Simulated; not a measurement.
Consider the ligand exchange at a B–N bond: `NB(Cl)Cl` + CH₃OH → `COB(Cl)Cl` + NH₃.

Gas-phase electronic energies from the program, PBE0-D4/def2-TZVP geometries. CCSD(T)/CBS adds triple-zeta CCSD(T) − MP2 to the extrapolated MP2 energy (def2 sets, frozen cores). This one scheme is used for every species. Functionals use def2-TZVPP. HSE06 is defined as in plane-wave codes. Each species was taken in one conformer, which may not be the lowest.

| level | ΔE (kcal/mol) |
| --- | --- |
| B97M-V | -4.1 |
| HSE06-D4 | -2.2 |
| CAM-B3LYP-D4 | -3.1 |
| r2SCAN | -3.0 |
| CAM-B3LYP | -2.6 |
| HF/CBS(def2) | -2.5 |
| MP2/CBS(def2) | -3.1 |
| CCSD/CBS(def2) | -2.8 |

Q: What does CCSD(T)/CBS give? (Best estimate.)

A: Computed: -3.2 kcal/mol. The listed levels differ from it by -0.9, 1.0, 0.1, 0.2, 0.6, 0.7, 0.1, 0.4 kcal/mol.

Largest T1 diagnostic among the species: 0.012.

In def2-TZVPP, CCSD(T) changes the Hartree–Fock value by −1.1 kcal/mol (the triples alone add −0.4 kcal/mol) and MP2 changes it by −1.0 kcal/mol. Leaving LDA and LC-ωPBE aside and taking each functional with its dispersion term where it has one, the values spread over 1.9 kcal/mol, from B97M-V to HSE06-D4.

CCSD(T)/CBS has its own doubt, a few kJ/mol and more with outer-core shells, so smaller differences from it don't rank the levels.

Wall times of runs on species here (4 to 8 atoms): LC-wPBE/def2-TZVPP single point, 0.75 s; B3LYP-D4/def2-TZVPP single point (4 runs), 0.83 to 7 s each; B97M-V/def2-TZVPP single point (4 runs), 1.2 to 15 s each; PBE0-D4/def2-TZVP vibrational analysis (4 runs), 7.5 s to 2.5 min each. They ran on 2 threads of AMD EPYC 7R13 (where recorded). Some hosts were shared, and the program was a development build.
